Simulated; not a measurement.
Rf V, 100 electrons, occupied as [Rn] 5f14. Calculated with a radial shooting solver on a logarithmic mesh with Libxc functionals: Dirac Kohn-Sham, BLYP, spin-unpolarised, spherical densities, finite nucleus; Fermi nuclear charge, rms radius 5.95 fm (estimated from 0.836 A^(1/3) + 0.57 fm).

Spin-orbit splittings of the eigenvalues, e(l+1/2) - e(l-1/2), with zeta = 2 splitting/(2l+1) and mean radii in bohr:

shell  occ.  splitting (eV)  zeta (eV)  <r> j=l-1/2  <r> j=l+1/2
2p        6            7193       4795      0.03662      0.04863
3p        6            1709       1140       0.1130       0.1344
3d       10           317.6      127.0       0.1150       0.1211
4p        6           472.1      314.7       0.2575       0.2977
4d       10           81.68      32.67       0.2904       0.3016
4f       14           23.21      6.631       0.2826       0.2879
5p        6           126.6      84.43       0.5389       0.6223
5d       10           18.49      7.396       0.6731       0.7007
5f       14           3.014     0.8613       0.9202       0.9473
6p        6           21.12      14.08        1.248        1.495
6d        0           1.629     0.6515        2.000        2.091
7p        0           3.961      2.641        2.929        3.317

The calculation behind this took 0.21 s of wall time on one thread (processor not recorded).
